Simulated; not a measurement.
Effect of the nuclear size on neutral nobelium, [Rn] 5f14 7s2. Calculated with a radial shooting solver on a logarithmic mesh with Libxc functionals: Dirac Kohn-Sham, PBE, spin-unpolarised, spherical densities, finite nucleus; Fermi nuclear charge, rms radius 5.9 fm. The rms radius is varied about that value; shifts are against it.

rms radius (fm),total energy shift (eV),density at nucleus (e/bohr^3),1s1/2 shift (meV),2s1/2 shift (meV),5p1/2 shift (meV),6s1/2 shift (meV),6p1/2 shift (meV),7s1/2 shift (meV),7p1/2 (empty) shift (meV)
4.9787,-284,1.639e+07,-106000,-20000,-37.3,-69.6,-1.37,-2.62,1.88
5.4329,-146,1.539e+07,-54400,-10300,-19.2,-35.6,-0.710,-1.34,0.964
5.8989,0,1.449e+07,0.000,0.000,0.000,0.000,0.000,0.000,0.000
6.4239,168,1.362e+07,62700,11800,22.2,41.0,0.837,1.54,-1.11
7.061,377,1.271e+07,141000,26500,50.0,92.0,1.91,3.46,-2.49

Slopes of the eigenvalues against <r^2> in GHz/fm^2, as finite differences over the two radii next to the reference (eigenvalue slopes, not the field-shift constants of lines): 1s1/2 2410000, 2s1/2 454000, 5p1/2 851, 6s1/2 1580, 6p1/2 31.8, 7s1/2 59.3, 7p1/2 (empty) -42.7.

Time and hardware: 5 timed runs behind this needed 0.31 to 0.32 s of wall time each (median 0.32 s), on one thread (processor not recorded).
